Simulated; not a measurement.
**Question.** Name a neutral molecule of B, C, N, Si and H with HOMO energy (B3LYP/def2-TZVPP) between -8.00 and -7.70 eV and size of the dipole moment (ωB97M-V/def2-TZVPP) between 1.20 and 1.50 D (PBE0-D4/def2-TZVP geometry).

**Answer.** `BN(C)[SiH3]` (-7.79 eV, 1.45 D); `BN(C)[SiH2][SiH3]` (-7.82 eV, 1.32 D). Other molecules can fit too; these were computed, each in one conformer that needn't be the lowest.

B3LYP here is the variant with VWN-RPA as its local correlation; programs differ in this.

Wall times of runs on species here: PBE0-D4/def2-TZVP vibrational analysis (2 runs), 3.8 to 4.5 min each. They ran on 2 to 4 threads of Arm Neoverse V1 (where recorded). Some shared hosts; development build.
